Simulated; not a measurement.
Relaxed structures of C$_{2}$H$_{4}$BS (charge -1), singlet (PBE0-D4/def2-TZVPD; forces vanish, vibrations not checked; lower isomers may exist, and structures with a doubtful reference or unclear bonds are left out; Å). Program: an electronic-structure code. Basis: def2-TZVPPD. Cores are frozen in the correlated methods.

(1) Rank them by CCSD(T) energy, lowest first, and give each one's height above the lowest. Links in brackets join atoms within 1.22 times the sum of their covalent radii (1.1 for two metals). (To be estimated.)
A.
C₂H₄BS ([CH2][B][S][CH2]), total charge -1
```
8
angstrom
C -2.2454 -0.7408 0.0213
B -0.8492 -0.8080 -0.1648
S 0.8099 -0.8200 -0.5682
C 1.7456 0.5182 0.1599
H -2.8809 -0.0642 -0.5465
H -2.7715 -1.3484 0.7534
H 2.4551 0.0444 0.8528
H 1.0637 1.1564 0.7330
```
B.
C₂H₄BS ([CH][B][S][CH3]), total charge -1
```
8
angstrom
C -2.3305 -0.5064 -0.4500
B -1.0453 -0.7851 -0.3186
S 0.7001 -1.1716 -0.1417
C 1.4009 0.4444 0.2998
H -3.3726 -0.2865 -0.5579
H 1.2108 1.1698 -0.4932
H 2.4803 0.3250 0.4347
H 0.9561 0.8104 1.2269
```
C.
C₂H₄BS ([BH3][S][C][CH]), total charge -1
```
8
angstrom
C -2.2818 -0.5664 -0.4555
B 1.4091 0.5287 0.3187
S 0.5235 -1.1684 -0.1668
C -1.0957 -0.7973 -0.3285
H -3.3153 -0.3459 -0.5622
H 1.2499 1.3250 -0.5892
H 2.5726 0.1639 0.4144
H 0.9585 0.9129 1.3832
```
D.
C₂H₄BS ([CH][B][SH][CH2]), total charge -1
```
8
angstrom
C -2.2737 -0.6688 -0.4852
B -0.9621 -0.6510 -0.4222
S 0.8411 -0.7788 -0.4394
C 1.5671 0.4815 0.4159
H -3.3428 -0.6585 -0.5304
H 0.8707 -2.0292 0.1922
H 2.6439 0.4924 0.2601
H 1.2202 0.6410 1.4332
```

T1 diagnostic: at most 0.020.

Results:

(1) By the calculation: C (0.00 kcal/mol), B (13.13 kcal/mol), A (27.73 kcal/mol), D (72.28 kcal/mol). Heights count from the lowest.

For scale, one of the runs: CCSD(T)/def2-TZVPPD, 230 basis functions, launched by `dft run in.yaml --threads 2 --pin off --events-out ev --progress --plain --max-ram 4352MiB`. Time: 37 s of wall clock on 2 CPU threads of an AMD EPYC 9R45; the host was shared. Peak host memory: 3.8 GiB.
